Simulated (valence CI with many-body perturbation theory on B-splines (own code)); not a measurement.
**The 63-electron sequence from Pa28+ to Hs45+**

Calculated by configuration interaction combined with many-body perturbation theory (CI+MBPT): three valence electrons over a frozen Dirac-Fock core [Kr] 4d10 4f14, radial functions for each j: 11 s, 11 p, 9 d, 7 f, 5 g, 2 h, 1 i, with the one-electron correlation potential Σ1, the two-electron term Σ2, the three-electron term Σ3, Breit, model QED; selected CI, second order for the rest (own B-spline code, finite nucleus). Basis and details of the method differ along the sequence, and some ions are missing.

Excitation energies in eV above the lowest level of each ion. Labels name the leading LS component, so a column can jump where levels mix; a blank means that no level of the computed list carries the label, and where several do, the lowest of them is shown. The ionisation energies from NIST are mostly theoretical or semi-empirical. By estimate, excited configurations hold to about 0.1 % in light ions and 0.5 % in heavy ones, terms of the ground configuration to 0.5 to 2 %, and small fine-structure intervals to 10 cm⁻¹ or more; near the neutral end and where shells cross, configurations can be misplaced by 0.1 to 0.6 eV.

| Ion | Lowest level | IE (eV) | IE, NIST (eV) | 5s5p² ⁴P_1/2 | 5s²5p ²P°_3/2 | 5s5p² ⁴P_3/2 | 5s5p² ²D_5/2 | 5s5p² ²D_3/2 | 5s5p² ²P_1/2 |
| --- | --- | --- | --- | --- | --- | --- | --- | --- | --- |
| Pa28+ | 5s²5p ²P°_1/2 | 902.78 | 920 ± 50 | 64.69 | 65.68 | 122.5 | 127.6 | 134.2 | 135.2 |
| Cm33+ | 5s²5p ²P°_1/2 | 1180.7 | 1180 ± 60 | 75.65 | 95.43 | 162.1 | 167.8 | 175.2 | 176.0 |
| Bk34+ | 5s²5p ²P°_1/2 | 1241 | 1240 ± 60 | 77.90 | 102.5 | 171.2 | 177.1 | 184.6 | 185.4 |
| Cf35+ | 5s²5p ²P°_1/2 | 1302.9 | 1300 ± 60 | 80.17 | 110.0 | 180.7 | 186.7 | 194.4 | 195.1 |
| Es36+ | 5s²5p ²P°_1/2 | 1366.5 | 1360 ± 70 | 82.46 | 117.9 | 190.7 | 196.9 | 204.6 | 205.4 |
| Fm37+ | 5s²5p ²P°_1/2 | 1431.7 | 1420 ± 70 | 84.76 | 126.3 | 201.2 | 207.5 | 215.4 | 216.1 |
| Md38+ | 5s²5p ²P°_1/2 | 1498.6 | 1480 ± 70 | 87.09 | 135.2 | 212.2 | 218.6 | 226.6 | 227.4 |
| No39+ | 5s²5p ²P°_1/2 | 1567.3 | 1550 ± 80 | 89.44 | 144.7 | 223.8 | 230.3 | 238.4 | 239.2 |
| Lr40+ | 5s²5p ²P°_1/2 | 1637.7 | 1620 ± 80 | 91.78 | 154.6 | 235.8 | 242.5 | 250.8 | 251.5 |
| Rf41+ | 5s²5p ²P°_1/2 | 1709.9 |  | 94.15 | 165.2 | 248.5 | 255.3 | 263.7 | 264.4 |
| Db42+ | 5s²5p ²P°_1/2 | 1783.9 |  | 96.53 | 176.3 | 261.9 | 268.8 | 277.3 | 278.0 |
| Sg43+ | 5s²5p ²P°_1/2 | 1859.8 |  | 98.92 | 188.1 | 275.8 | 282.9 | 291.5 | 292.2 |
| Bh44+ | 5s²5p ²P°_1/2 | 1937.6 |  | 101.3 | 200.6 | 290.5 | 297.7 | 306.4 | 307.1 |
| Hs45+ | 5s²5p ²P°_1/2 | 2017.3 |  | 103.7 | 213.8 | 305.9 | 313.2 | 322.1 | 322.7 |

(1) Does the computed ground configuration or its J change in this range?

Shares of the ionisation energy in eV, for some of the ions:

| Ion | Σ1 | Σ2 | Σ3 | Breit | QED |
| --- | --- | --- | --- | --- | --- |
| Pa28+ | 2.98 | 0.306 | -0.0280 | -1.39 | -0.0476 |
| Bk34+ | 3.17 | 0.392 | -0.0302 | -2.07 | -0.108 |
| Es36+ | 3.23 | 0.428 | -0.0309 | -2.34 | -0.136 |
| Md38+ | 3.30 | 0.467 | -0.0314 | -2.64 | -0.169 |
| Lr40+ | 3.36 | 0.510 | -0.0319 | -2.97 | -0.207 |
| Db42+ | 3.43 | 0.557 | -0.0322 | -3.34 | -0.250 |
| Bh44+ | 3.51 | 0.608 | -0.0324 | -3.74 | -0.299 |

Results:

(1) No, it stays 5s²5p with J = 1/2; its leading component is 100 % ²P° at the start and 100 % ²P° at the end, where the leading jj configuration holds 100 %.

Cost: 14 timed runs behind this took 46 s to 2.6 min of wall time each (median 84 s), on one thread of various AMD EPYC, Arm Neoverse and Intel Xeon processors. The hosts were shared with other jobs, which can slow a run.
